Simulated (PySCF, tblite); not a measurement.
Compound: CH9ClO2Si3.
Cartesian coordinates in Å at the GFN2-xTB level; atoms count from 1:
```
atom  x, y, z in Å
C1     1.995    1.423    0.170
O2     1.052    0.415   -0.039
Si3    1.280   -1.036   -0.732
O4    -0.188   -1.693   -0.677
Si5   -1.747   -1.439   -0.268
Si6   -1.887    0.636    0.726
Cl7   -3.824    0.953    1.295
H8     2.363    1.811   -0.783
H9     1.510    2.226    0.725
H10    2.846    1.049    0.743
H11    1.666   -0.910   -2.134
H12    2.170   -1.879    0.058
H13   -2.057   -2.590    0.591
H14   -2.471   -1.590   -1.538
H15   -1.129    0.831    1.970
H16   -1.586    1.801   -0.118
```

Method used: B3LYP/def2-SVPD in PySCF (dipole) on a GFN2-xTB geometry, gas phase.

Masses are those of the commonest isotopes; rigid-rotor values at the optimised geometry. The values belong to one conformer with, in the numbering `[CH3:1][O:2][SiH2:3][O:4][SiH2:5][SiH2:6][Cl:7]`, C1–O2–Si3–O4 -179°, O2–Si3–O4–Si5 4°, Si3–O4–Si5–Si6 -5°, O4–Si5–Si6–Cl7 -178°.

(1) Give the principal moments of inertia and the rotational constants in GHz.

(2) Classify the top.

(3) Is it planar, by Δ = Ic − Ia − Ib?

(4) List the rotational levels J(Ka,Kc) to J = 3 (MHz).

(5) Which types of transition are allowed, and where do some lines up to J = 4 fall?

## Answers

(1) Ia = 250.29, Ib = 795.18, Ic = 1024.87 u·Å²; 505379 MHz·u·Å²/I gives 2019, 635.6 and 493.1 MHz, that is A = 2.0192, B = 0.6356, C = 0.4931 GHz.

(2) An asymmetric top: κ = (2 × 635.6 − 2019 − 493.1)/(2019 − 493.1) = -0.81.

(3) Not planar: Δ = Ic − Ia − Ib = -20.59 u·Å². For a rigid frame Δ = −2 Σ m c², so Σ m c² = 10.29 u·Å² lies off the ab plane: 10.26 from hydrogen and 0.04 from heavier atoms. The atom farthest from that plane is 1.25 Å away.

(4) Above 0(0,0):
J = 1: 1(0,1) 1129, 1(1,1) 2512, 1(1,0) 2655
J = 2: 2(0,2) 3376, 2(1,2) 4627, 2(1,1) 5055, 2(2,1) 9205, 2(2,0) 9216
J = 3: 3(0,3) 6720, 3(1,3) 7793, 3(1,2) 8647, 3(2,2) 12591, 3(2,1) 12643, 3(3,1) 19872, 3(3,0) 19873

(5) The dipole components are |μa| = 2.98 D, |μb| = 1.21 D, |μc| = 0.05 D. The squared components, which scale the intensities, stand as 1.00 : 0.16 : 0.00 (a : b : c). Some lines, for components of 0.1 D or more:

```
type  branch         J(Ka,Kc)    MHz  lower level (cm⁻¹)
   b       R  2(0,2) ← 1(1,1)    863               0.084
   a       Q  4(1,3) ← 4(1,4)   1421               0.400
   a       R  2(0,2) ← 1(0,1)   2247               0.038
   b       R  4(0,4) ← 3(1,3)   3340               0.260
   a       R  3(0,3) ← 2(0,2)   3345               0.113
   a       R  3(1,2) ← 2(1,1)   3593               0.169
   b       R  3(1,3) ← 2(0,2)   4418               0.113
   a       R  4(2,3) ← 3(2,2)   4507               0.420
   b       R  2(2,0) ← 1(1,1)   6704               0.084
   b       Q  4(3,1) ← 4(2,2)   7159               0.575
   b       Q  3(3,1) ← 3(2,2)   7281               0.420
   b       Q  4(4,0) ← 4(3,1)  10163               0.814
   b       R  3(3,0) ← 2(2,1)  10667               0.307
```

Its GFN2-xTB frequencies are all real (lowest 32 cm⁻¹). Zero-point vibration and centrifugal distortion are left out. A rigid rotor knows nothing of internal rotation, which can split or shift real lines. Quadrupole hyperfine structure (35Cl) is left out.

Hardware: Arm Neoverse N1, one thread, no GPU, on a shared host. Cost: 1.8 min wall (with the writing of density and orbital grids), 0.95 GiB resident at most. This is the B3LYP/def2-SVPD job that gave the dipole, with the excitations it also computed.
